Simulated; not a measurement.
All-electron atom: Pm V in [Xe] 4f3 (the NIST ground configuration).

Method: Dirac Kohn-Sham, LDA (Slater exchange, Perdew-Wang correlation), spin-unpolarised, spherical densities, finite nucleus; open shells are shared between the two j in proportion to 2j + 1; Fermi nuclear charge, rms radius 4.962 fm; computed with a radial shooting solver on a logarithmic mesh with Libxc functionals.

Energy parts (eV):
| part | energy |
|---|---|
| total | -272561.76 |
| kinetic | 294641.03 |
| electron-nucleus | -664150.41 |
| Hartree | 102953.32 |
| exchange-correlation | -6005.70 |

Orbitals (lengths in bohr, moments of r in powers of bohr; <r^-3> diverges for s and p1/2):
orbital     occ.  eigenvalue (eV)   <1/r>  <r^-3>
1s1/2          2        -44981.26   67.36       -
2s1/2          2        -7355.422   15.98       -
2p1/2          2        -6971.348   15.97       -
2p3/2          4        -6411.927   14.29    8402
3s1/2          2        -1646.206   5.794       -
3p1/2          2        -1481.090   5.713       -
3p3/2          4        -1368.695   5.291    1738
3d3/2          4        -1080.415   5.165   288.9
3d5/2          6        -1056.045   5.059   259.9
4s1/2          2        -368.7443   2.427       -
4p1/2          2        -305.7664   2.324       -
4p3/2          4        -280.7624   2.182   387.7
4d3/2          4        -176.7343   1.970   54.52
4d5/2          6        -172.2343   1.935   48.49
5s1/2          2         -85.2223  0.9785       -
5p1/2          2         -66.8029  0.8828       -
5p3/2          4         -62.6861  0.8355   63.71
4f5/2    1.28571         -51.5213   1.465   6.882
4f7/2    1.71429         -50.9338   1.453   6.690

The highest occupied level is 4f7/2 at -50.934 eV. The density falls to 0.001 e/bohr^3 at r = 3.19 bohr.

Timing: the calculation behind this took 0.2 s of wall time on one thread (processor not recorded).
